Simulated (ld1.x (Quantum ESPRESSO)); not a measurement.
# PBE TM dataset for radium, scalar-relativistic all-electron reference.

The input file (ld1.x (Quantum ESPRESSO) 7.5):

```
&input
   title='Ra', zed=88., rel=1, dft='PBE', iswitch=3,
   config='[Rn] 6d1 7s1 7p0',
   nld=3, rlderiv=3.70, eminld=-5.0, emaxld=5.0, deld=0.02
 /
 &inputp
   pseudotype=2, tm=.true., lloc=-1, rcloc=2.15,
   nlcc=.false.,
   file_pseudopw='Ra.UPF', file_wfcaegen='ae.wfc', file_wfcncgen='nc.wfc', file_beta='beta', file_chi='chi'
 /
3
6S  1  0   2.00   0.00  1.80  1.80  0.0
6P  2  1   6.00   0.00  2.00  2.00  0.0
6D  3  2   1.00   0.00  3.40  3.40  0.0
 &test
   configts(1)='6s2 6p6 6d1 7s1 7p0'
 /
```

Command:

```bash
ld1.x < Ra.in > Ra.out
```

Resulting log (shortened: banner, matrices, multipoles, cross overlaps and the repeated all-electron block are left out):

```
Program LD1 v.7.5
     --------------------------- All-electron run ----------------------------

     Ra
     scalar relativistic calculation

     atomic number is 88.00
     dft =PBE   lsd =0 sic =0 latt =0  beta=0.20 tr2=1.0E-14
     Exchange-correlation= PBE
                           (   1   4   3   4   0   0   0)
     mesh =1287 r(mesh) =  99.25211 a.u. xmin = -7.00 dx = 0.01250
     1 Ry =  13.60569312 eV, c = 137.03599908

     n l     nl                  e(Ry)          e(Ha)          e(eV)
     1 0     1S 1( 2.00)     -7661.7698     -3830.8849   -104243.6880
     2 0     2S 1( 2.00)     -1408.0121      -704.0060    -19156.9801
     2 1     2P 1( 6.00)     -1185.7386      -592.8693    -16132.7948
     3 0     3S 1( 2.00)      -349.2382      -174.6191     -4751.6275
     3 1     3P 1( 6.00)      -286.8269      -143.4135     -3902.4793
     4 0     4S 1( 2.00)       -85.6597       -42.8299     -1165.4598
     4 1     4P 1( 6.00)       -65.2495       -32.6248      -887.7647
     3 2     3D 1(10.00)      -229.1156      -114.5578     -3117.2765
     5 0     5S 1( 2.00)       -17.7873        -8.8936      -242.0085
     5 1     5P 1( 6.00)       -11.6990        -5.8495      -159.1733
     4 2     4D 1(10.00)       -43.5012       -21.7506      -591.8644
     6 0     6S 1( 2.00)        -2.5353        -1.2677       -34.4951
     5 2     5D 1(10.00)        -5.0527        -2.5263       -68.7448
     4 3     4F 1(14.00)       -19.9961        -9.9980      -272.0605
     6 1     6P 1( 6.00)        -1.1888        -0.5944       -16.1749
     6 2     6D 1( 1.00)        -0.0828        -0.0414        -1.1259
     7 0     7S 1( 1.00)        -0.2292        -0.1146        -3.1190
     7 1     7P 1( 0.00)        -0.0717        -0.0358        -0.9755

     final scf error:  5.9E-15 reached in  24 iterations

     Etot =  -49948.484125 Ry,  -24974.242063 Ha, -679583.746967 eV

     Ekin =   57794.418043 Ry,   28897.209021 Ha,  786333.116112 eV
     Encl = -125677.397304 Ry,  -62838.698652 Ha,-1709928.100218 eV
     Eh   =   18807.078199 Ry,    9403.539100 Ha,  255883.334519 eV
     Exc  =    -872.583063 Ry,    -436.291532 Ha,  -11872.097381 eV

     normalization and overlap integrals

     s(1S/1S) =  1.000000  <r> =   0.0145  <r2> =    0.0003  r(max) =   0.0087
     s(2S/2S) =  1.000000  <r> =   0.0612  <r2> =    0.0044  r(max) =   0.0516
     s(2P/2P) =  1.000000  <r> =   0.0564  <r2> =    0.0039  r(max) =   0.0438
     s(3S/3S) =  1.000000  <r> =   0.1578  <r2> =    0.0285  r(max) =   0.1455
     s(3P/3P) =  1.000000  <r> =   0.1611  <r2> =    0.0301  r(max) =   0.1474
     s(4S/4S) =  1.000000  <r> =   0.3438  <r2> =    0.1333  r(max) =   0.3239
     s(4P/4P) =  1.000000  <r> =   0.3687  <r2> =    0.1543  r(max) =   0.3448
     s(3D/3D) =  1.000000  <r> =   0.1463  <r2> =    0.0250  r(max) =   0.1207
     s(5S/5S) =  1.000000  <r> =   0.7314  <r2> =    0.5980  r(max) =   0.6857
     s(5P/5P) =  1.000000  <r> =   0.8255  <r2> =    0.7652  r(max) =   0.7673
     s(4D/4D) =  1.000000  <r> =   0.3842  <r2> =    0.1700  r(max) =   0.3491
     s(6S/6S) =  1.000000  <r> =   1.6759  <r2> =    3.1429  r(max) =   1.5260
     s(5D/5D) =  1.000000  <r> =   0.9956  <r2> =    1.1293  r(max) =   0.8804
     s(4F/4F) =  1.000000  <r> =   0.3877  <r2> =    0.1772  r(max) =   0.3081
     s(6P/6P) =  1.000000  <r> =   2.1028  <r2> =    4.9972  r(max) =   1.8407
     s(6D/6D) =  1.000000  <r> =   4.5278  <r2> =   25.3488  r(max) =   3.0730
     s(7S/7S) =  1.000000  <r> =   4.8281  <r2> =   26.4378  r(max) =   4.0966
     s(7P/7P) =  1.000000  <r> =   7.2597  <r2> =   60.4154  r(max) =   5.9606

     ------------------------ End of All-electron run ------------------------

     --------------------- Generating NC pseudopotential ---------------------

      Generating local potential from pseudized AE potential:
      Matching radius rcloc =   2.1500

      Local pseudo, rcloc= 2.166 Estimated cut-off energy=     5.34 Ry

      Wfc   6S  rcut= 1.818  Using Troullier-Martins method

      Wfc   6P  rcut= 2.009  Using Troullier-Martins method

      Wfc   6D  rcut= 3.396  Using Troullier-Martins method

     ------------------- End of pseudopotential generation -------------------

     Computing logarithmic derivative in   3.68376

       Warning: n=3, l=1 expected 1 nodes, found 0
       Setting wfc to zero for this iteration
       (This warning will only be printed once per wavefunction)

     Computing logarithmic derivative in   3.68376
     Computing the partial wave expansion
     R is outside the sphere for l=    0 j= 0.00
     R is outside the sphere for l=    1 j= 0.00
     R is outside the sphere for l=    2 j= 0.00

     ---------------------- Testing the pseudopotential ----------------------

     Ra
     scalar relativistic calculation

     atomic number is 88.00   valence charge is 10.00
     dft =PBE   lsd =0 sic =0 latt =0  beta=0.20 tr2=1.0E-14
     mesh =1287 r(mesh) =  99.25211 xmin = -7.00 dx = 0.01250

     n l     nl             e AE (Ry)        e PS (Ry)    De AE-PS (Ry)
     1 0     6S   1( 2.00)       -2.53534       -2.53536        0.00002
     2 1     6P   1( 6.00)       -1.18883       -1.18884        0.00001
     3 2     6D   1( 1.00)       -0.08275       -0.08275       -0.00000
     2 0     7S   1( 1.00)       -0.22924       -0.23476        0.00552  !
     3 1     7P   1( 0.00)       -0.07170       -0.07170        0.00000

     eps = 7.5E-15  iter = 16

     Etot =  -49948.484125 Ry,  -24974.242063 Ha, -679583.746967 eV
     Etotps =   -48.021049 Ry,     -24.010524 Ha,    -653.359652 eV

     Ekin =      11.263258 Ry,       5.631629 Ha,     153.244425 eV
     Encl =     -96.761700 Ry,     -48.380850 Ha,   -1316.509997 eV
     Ehrt =      37.482358 Ry,      18.741179 Ha,     509.973464 eV
     Ecxc =      -6.732425 Ry,      -3.366212 Ha,     -91.599305 eV
     Epseu=       6.727460 Ry,       3.363730 Ha,      91.531760 eV

     ---------------------- End of pseudopotential test ----------------------
```

Generation and configuration tests took about 4.2 s on one core of a shared server CPU.

Transferability test of the new file with ld1.x, input:

```
&input
   title='Ra', zed=88., rel=1, dft='PBE', iswitch=2,
   config='[Rn] 6d1 7s1 7p0'
 /
 &test
   file_pseudo='Ra.UPF', nconf=8,
   configts(1)='6s2 6p6 6d1 7s1 7p0',
   configts(2)='6s2 6p6 6d0 7s2 7p0',
   configts(3)='6s2 6p6 6d0 7s1 7p0',
   configts(4)='6s2 6p6 6d0 7s0 7p0',
   configts(5)='6s2 6p6 6d1 7s0 7p0',
   configts(6)='6s2 6p5 6d0 7s2 7p0',
   configts(7)='6s2 6p6 6d0 7s0 7p2',
   configts(8)='6s2 6p6 6d0 7s0 7p1'
 /
```

```bash
ld1.x < Ra.test.in > Ra.test.out
```

Pseudopotential blocks of its output, shortened (energy terms left out; the distinct warnings before each block abridged to one line each):

```
     Warning: n=3, l=1 expected 1 nodes, found 0
     ---------------------- Testing the pseudopotential ----------------------

     n l     nl             e AE (Ry)        e PS (Ry)    De AE-PS (Ry)
     1 0     6S   1( 2.00)       -2.53534       -2.53536        0.00002
     2 1     6P   1( 6.00)       -1.18883       -1.18884        0.00001
     3 2     6D   1( 1.00)       -0.08275       -0.08275       -0.00000
     2 0     7S   1( 1.00)       -0.22924       -0.23476        0.00552  !
     3 1     7P   1( 0.00)       -0.07170       -0.07170        0.00000

     eps = 7.0E-15  iter = 16

     Etot =  -49948.484125 Ry,  -24974.242063 Ha, -679583.746968 eV
     Etotps =   -48.021049 Ry,     -24.010524 Ha,    -653.359651 eV

     ---------------------- End of pseudopotential test ----------------------

          ---------------------- Testing the pseudopotential ----------------------

     n l     nl             e AE (Ry)        e PS (Ry)    De AE-PS (Ry)
     1 0     6S   1( 2.00)       -2.56992       -2.56165       -0.00827  !
     2 1     6P   1( 6.00)       -1.21853       -1.21220       -0.00634  !
     3 2     6D   1( 0.00)       -0.09640       -0.09367       -0.00274
     2 0     7S   1( 2.00)       -0.24118       -0.24482        0.00364
     3 1     7P   1( 0.00)       -0.07414       -0.07414        0.00000

     eps = 8.4E-15  iter = 28

     Etot =  -49948.629694 Ry,  -24974.314847 Ha, -679585.727526 eV
     Etotps =   -48.172726 Ry,     -24.086363 Ha,    -655.423333 eV
     dEtot_ae =      -0.145568 Ry
     dEtot_ps =      -0.151678 Ry,   Delta E=       0.006110 Ry

     ---------------------- End of pseudopotential test ----------------------

          ---------------------- Testing the pseudopotential ----------------------

     n l     nl             e AE (Ry)        e PS (Ry)    De AE-PS (Ry)
     1 0     6S   1( 2.00)       -2.98740       -2.98483       -0.00257
     2 1     6P   1( 6.00)       -1.63136       -1.62997       -0.00139
     3 2     6D   1( 0.00)       -0.44988       -0.44957       -0.00031
     2 0     7S   1( 1.00)       -0.56642       -0.57473        0.00831  !
     3 1     7P   1( 0.00)       -0.34223       -0.34223        0.00000

     eps = 6.1E-15  iter = 22

     Etot =  -49948.229465 Ry,  -24974.114732 Ha, -679580.282135 eV
     Etotps =   -47.766653 Ry,     -23.883327 Ha,    -649.898426 eV
     dEtot_ae =       0.254661 Ry
     dEtot_ps =       0.254395 Ry,   Delta E=       0.000265 Ry

     ---------------------- End of pseudopotential test ----------------------

          ---------------------- Testing the pseudopotential ----------------------

     n l     nl             e AE (Ry)        e PS (Ry)    De AE-PS (Ry)
     1 0     6S   1( 2.00)       -3.47235       -3.47936        0.00701  !
     2 1     6P   1( 6.00)       -2.10639       -2.11281        0.00643  !
     3 2     6D   1( 0.00)       -0.85801       -0.86251        0.00450
     2 0     7S   1( 0.00)       -0.92561       -0.94181        0.01619  !
     3 1     7P   1( 0.00)       -0.63317       -0.18995       -0.44322  !

     eps = 8.6E-15  iter = 13

     Etot =  -49947.483654 Ry,  -24973.741827 Ha, -679570.134856 eV
     Etotps =   -47.009001 Ry,     -23.504501 Ha,    -639.590048 eV
     dEtot_ae =       1.000472 Ry
     dEtot_ps =       1.012047 Ry,   Delta E=      -0.011575 Ry

     ---------------------- End of pseudopotential test ----------------------

          ---------------------- Testing the pseudopotential ----------------------

     n l     nl             e AE (Ry)        e PS (Ry)    De AE-PS (Ry)
     1 0     6S   1( 2.00)       -2.91289       -2.91995        0.00707  !
     2 1     6P   1( 6.00)       -1.56466       -1.57040        0.00574  !
     3 2     6D   1( 1.00)       -0.40653       -0.40970        0.00317
     2 0     7S   1( 0.00)       -0.53072       -0.54135        0.01063  !
     3 1     7P   1( 0.00)       -0.31751       -0.31751        0.00000

     eps = 5.0E-16  iter = 11

     Etot =  -49948.109350 Ry,  -24974.054675 Ha, -679578.647888 eV
     Etotps =   -47.638348 Ry,     -23.819174 Ha,    -648.152740 eV
     dEtot_ae =       0.374775 Ry
     dEtot_ps =       0.382701 Ry,   Delta E=      -0.007925 Ry

     ---------------------- End of pseudopotential test ----------------------

          ---------------------- Testing the pseudopotential ----------------------

     n l     nl             e AE (Ry)        e PS (Ry)    De AE-PS (Ry)
     1 0     6S   1( 2.00)       -3.25424       -3.22814       -0.02610  !
     2 1     6P   1( 5.00)       -1.85503       -1.83592       -0.01911  !
     3 2     6D   1( 0.00)       -0.57975       -0.57067       -0.00908  !
     2 0     7S   1( 2.00)       -0.66235       -0.67090        0.00855  !
     3 1     7P   1( 0.00)       -0.40086       -0.12026       -0.28060  !

     eps = 4.8E-15  iter = 32

     Etot =  -49947.101109 Ry,  -24973.550555 Ha, -679564.930076 eV
     Etotps =   -46.654875 Ry,     -23.327438 Ha,    -634.771918 eV
     dEtot_ae =       1.383016 Ry
     dEtot_ps =       1.366173 Ry,   Delta E=       0.016843 Ry

     ---------------------- End of pseudopotential test ----------------------

          Warning: convergence not achieved
     Warning: n=1, l=0 expected 0 nodes, found 1
     Warning: n=2, l=1 expected 0 nodes, found 1
     ---------------------- Testing the pseudopotential ----------------------

     n l     nl             e AE (Ry)        e PS (Ry)    De AE-PS (Ry)
     1 0     6S   1( 2.00)       -2.76482       -2.69473       -0.07010  !
     2 1     6P   1( 6.00)       -1.40554       -1.38511       -0.02043  !
     3 2     6D   1( 0.00)       -0.21885       -0.28450        0.06565  !
     2 0     7S   1( 0.00)       -0.33993       -0.42479        0.08486  !
     3 1     7P   1( 2.00)       -0.15347       -0.00000       -0.15347  !

     eps = 1.5E+00  iter =201

     Etot =  -49948.276131 Ry,  -24974.138065 Ha, -679580.917059 eV
     Etotps =   -40.274617 Ry,     -20.137309 Ha,    -547.964082 eV
     dEtot_ae =       0.207994 Ry
     dEtot_ps =       7.746431 Ry,   Delta E=      -7.538437 Ry

     ---------------------- End of pseudopotential test ----------------------

          Warning: convergence not achieved
     ---------------------- Testing the pseudopotential ----------------------

     n l     nl             e AE (Ry)        e PS (Ry)    De AE-PS (Ry)
     1 0     6S   1( 2.00)       -3.08394       -3.06601       -0.01793  !
     2 1     6P   1( 6.00)       -1.72288       -1.73592        0.01304  !
     3 2     6D   1( 0.00)       -0.51430       -0.57721        0.06291  !
     2 0     7S   1( 0.00)       -0.61904       -0.69480        0.07576  !
     3 1     7P   1( 1.00)       -0.39418       -0.00000       -0.39418  !

     eps = 1.4E-01  iter =201

     Etot =  -49948.004637 Ry,  -24974.002319 Ha, -679577.223198 eV
     Etotps =   -49.253161 Ry,     -24.626581 Ha,    -670.123399 eV
     dEtot_ae =       0.479488 Ry
     dEtot_ps =      -1.232113 Ry,   Delta E=       1.711601 Ry

     ---------------------- End of pseudopotential test ----------------------
```
